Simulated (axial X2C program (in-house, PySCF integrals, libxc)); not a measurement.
Spin–orbit effects down a group: molecules with C, PBE0

Calculated with an axial X2C code built on PySCF integrals, spin-free (one-electron X2C) or two-component (2c: spin–orbit coupling with atomic mean-field Coulomb and Gaunt terms, which also bring small scalar terms), in Dyall basis sets with cores contracted in-house; open shells are unrestricted.

Basis sets: At dyall-cv3z, C dyall-v3z, Cl dyall-av3z, F dyall-av3z, I dyall-cv3z.

| molecule | spin-free state | Re (Å) | ωe (cm⁻¹) | De (eV) | 2c state | Re 2c (Å) | ωe 2c (cm⁻¹) | De 2c (eV) |
| --- | --- | --- | --- | --- | --- | --- | --- | --- |
| CF | M_S = 1/2, Λ = 1 | 1.268 | 1334.6 | 5.74 | Ω = 1/2 | 1.268 | 1334.8 | 5.75 |
| CCl | M_S = 1/2, Λ = 1 | 1.650 | 889.0 | 4.26 | Ω = 1/2 | 1.650 | 889.3 | 4.26 |
| CI | M_S = 1/2, Λ = 1 | 2.020 | 652.5 | 3.04 | Ω = 1/2 | 2.022 | 650.0 | 2.86 |
| AtC | M_S = 1/2, Λ = 1 | 2.119 | 606.4 | 2.72 | Ω = 1/2 | 2.140 | 578.2 | 2.26 |

Each entry is the lowest single determinant of a limited PBE0 search at one distance. De goes to single-determinant-based atoms at the same level (for ions the charge split of lowest energy) and is withheld (n/a) where an atom does not fit its ground term or J level. Main or longest-lived isotopes. Some light 2c atoms are not at their ground J level, so De misses part of their lowering (0.04 eV or less). The functionals have no current term, which raises determinants with orbital currents.

Run times: 8 timed runs behind this (inputs of 2 atoms) took 1.1 to 7.3 s of wall time each (median 3.2 s), on one thread of various AMD EPYC, Arm Neoverse and Intel Xeon processors (where recorded). Some hosts were shared with other jobs, which can slow a run.
